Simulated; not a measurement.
The first iterations of a band of CH$_{7}$BO$_{2}$ (11 atoms, charge 0, multiplicity 1).

All numbers below come from RKS PBE/def2-mTZVP.

- movable images: 7
- climbing image: yes
- spring: 5.0 eV/Å²
- optimiser: quadratic models (default)
- start path: through a guess of the saddle point
- force threshold: 0.05 eV/Å
- iteration limit: 60
- end points: relaxed

Initial state:

```xyz
11
Properties=species:S:1:pos:R:3
B 0.042 -0.036 0.463
O -0.842 -0.965 1.051
H -1.716 -0.949 0.623
H 1.206 -0.219 0.752
H -0.226 0.441 -0.619
O -0.277 1.458 1.524
C 0.843 2.365 1.673
H 1.743 1.827 2.005
H 1.023 2.794 0.681
H 0.584 3.165 2.379
H -0.440 1.002 2.376
```

Final state:

```xyz
11
Properties=species:S:1:pos:R:3
B 0.232 0.556 0.263
O -1.087 -0.379 1.839
H -1.104 -1.293 1.495
H 1.169 -0.136 0.587
H -0.524 0.228 -0.620
O 0.182 1.876 0.620
C 1.079 2.397 1.604
H 1.931 1.719 1.774
H 1.450 3.373 1.259
H 0.542 2.540 2.555
H -1.930 0.004 1.531
```

| iteration | highest image above the first end (eV) | largest band force component (eV/Å) |
| --- | --- | --- |
| 1 | 6.470 | 21.821 |
| 2 | 3.296 | 3.325 |
| 3 | 2.254 | 2.070 |
| 4 | 1.829 | 1.428 |
| 5 | 1.291 | 1.200 |
| 6 | 1.203 | 1.491 |

Problem. Does the band converge within its limit, and where does its top end?

Solution. The run converged. It ended after 18 iterations with the highest image 0.526 eV above the first end. A vibrational analysis at the climbing image gives one clearly imaginary mode, 1163i cm⁻¹: a first-order saddle point. The orbitals stay closed-shell, which can raise the energy where a bond breaks towards radicals; this wasn't checked here.

The run took 3.7 min on 2 threads of AMD EPYC 7R43 64-Core Processor (Zen 3), on a shared host, peak memory 0.2 GiB.
